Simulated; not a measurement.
The structure below was handed to an optimiser as a first guess. B2(CH3)4, start arrangement: direct bond, ends eclipsed.

```xyz
18

B      0.0000     0.0000    -0.8400
B      0.0000     0.0000     0.8400
C      1.3856     0.0000    -1.6400
H      2.2145     0.0000    -0.9321
H      1.4439    -0.8898    -2.2668
H      1.4439     0.8898    -2.2668
C     -1.3856     0.0000    -1.6400
H     -1.1870     0.0000    -2.7117
H     -1.9576    -0.8898    -1.3770
H     -1.9576     0.8898    -1.3770
C      1.3856     0.0000     1.6400
H      1.1870     0.0000     2.7117
H      1.9576    -0.8898     1.3770
H      1.9576     0.8898     1.3770
C     -1.3856     0.0000     1.6400
H     -2.2145     0.0000     0.9321
H     -1.4439    -0.8898     2.2668
H     -1.4439     0.8898     2.2668
```
Charge 0, spin multiplicity 1.

Describe the outcome of relaxing it with PBE-D3(BJ)/def2-TZVP, restricted.

After 6 energy evaluations the energy has fallen by 6.00 kcal/mol and the network of the start is kept, and the end is three-dimensional, 17 bonds (2 B with 3 neighbours, 4 C with 4 neighbours). The end point (C2h): saddle of order 3, 126i, 97i, 72i cm⁻¹. The lowest imaginary mode moves mainly H4, H16, H6, H5, H18. The symmetry of the start probably held the run here.
Followed downhill from there, the structure relaxes by a further 8.24 kcal/mol and now the bonds are those of the previous point: three-dimensional, 17 bonds (2 B with 3 neighbours, 4 C with 4 neighbours) (now against before: B–B 1.67 against 1.76 Å; C–B–B–C torsions 82/98° against 0/180°). The end point (D2): minimum.

Final geometry:
```xyz
18

B     -0.0036    -0.0005    -0.8351
B      0.0036    -0.0005     0.8351
C      1.0113     0.8901    -1.6533
H      1.3756     1.7945    -1.1449
H      1.9017     0.2458    -1.8004
H      0.6607     1.1542    -2.6640
C     -1.0257    -0.8904    -1.6449
H     -0.6871    -1.1493    -2.6611
H     -1.3806    -1.7982    -1.1357
H     -1.9203    -0.2488    -1.7776
C      1.0257    -0.8904     1.6449
H      0.6871    -1.1493     2.6611
H      1.3806    -1.7982     1.1357
H      1.9203    -0.2488     1.7776
C     -1.0113     0.8901     1.6533
H     -1.3756     1.7945     1.1449
H     -1.9017     0.2458     1.8004
H     -0.6607     1.1542     2.6640
```

Bonds are judged by distance (1.2 times the sum of covalent radii, 1.32 for bridging hydrogen, 1.5 where pieces are held stiffly; atoms across a flat four-ring of two O, N, S or halogen bridges, and doubly bridged s-block atoms, are not joined).
